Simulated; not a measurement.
Results of a calculation; reference values are marked as such.
Species: the uranium ion U34+. Configuration: [Kr] 4d10 4f12.

Code: a radial shooting solver on a logarithmic mesh with Libxc functionals. Model: scalar-relativistic Kohn-Sham, PBEsol, spin-polarised, spherical densities, finite nucleus; open shells are filled with parallel spins first (spin-orbit coupling, left out, can overturn this in heavy ions); Fermi nuclear charge, rms radius 5.8571 fm.

Energy parts (hartree):
part                       energy
total                 -27379.4942
kinetic                32233.3990
electron-nucleus      -66905.4658
Hartree                 7714.4409
exchange-correlation    -421.8683

Orbitals (lengths in bohr, moments of r in powers of bohr; r(max) is where P^2 peaks):
orbital,occ.,eigenvalue (hartree),<r^4>,r(max),<r>,<1/r>
1s down,1,-4299.854,1.962e-07,0.008134,0.01366,122.5
1s up,1,-4299.854,1.962e-07,0.008134,0.01366,122.5
2s up,1,-837.0490,0.00002683,0.04832,0.05733,28.90
2s down,1,-837.0445,0.00002683,0.04832,0.05733,28.90
2p up,3,-702.9669,0.00002436,0.04126,0.05338,24.16
2p down,3,-702.9628,0.00002436,0.04126,0.05338,24.16
3s up,1,-240.8316,0.0009393,0.1366,0.1477,10.68
3s down,1,-240.7369,0.0009384,0.1366,0.1476,10.68
3p up,3,-203.5342,0.001115,0.1393,0.1517,9.343
3p down,3,-203.4342,0.001113,0.1392,0.1517,9.346
3d up,5,-171.1763,0.0008558,0.1137,0.1379,8.671
3d down,5,-171.0982,0.0008544,0.1137,0.1378,8.674
4s up,1,-89.13317,0.01775,0.3020,0.3152,4.741
4s down,1,-88.99554,0.01777,0.3020,0.3153,4.738
4p up,3,-76.65072,0.02373,0.3214,0.3368,4.202
4p down,3,-76.52222,0.02377,0.3215,0.3370,4.199
4d up,5,-64.19395,0.02777,0.3222,0.3447,3.836
4d down,5,-64.06714,0.02785,0.3223,0.3449,3.833
4f up,7,-51.25464,0.02626,0.2752,0.3307,3.540
4f down,5,-51.11058,0.02641,0.2754,0.3311,3.537
5s up,0,-44.47544,0.2059,0.5895,0.5924,2.429
5s down,0,-44.41067,0.2066,0.5899,0.5929,2.426
5p up,0,-39.66921,0.2767,0.6358,0.6362,2.202
5p down,0,-39.61325,0.2777,0.6364,0.6368,2.199

The highest occupied level is 4f down at -1390.8 eV. For comparison, the ionisation energy in NIST's Atomic Spectra Database is 1370 eV (theoretical). In exact Kohn-Sham theory the highest level is minus the ionisation energy; the functional's error, spin-orbit coupling or QED terms that a run lacks, the filling of open shells and the uncertainty of a tabulated value can all part the two.

The calculation behind this took 0.23 s (wall time) on one thread (processor not recorded).
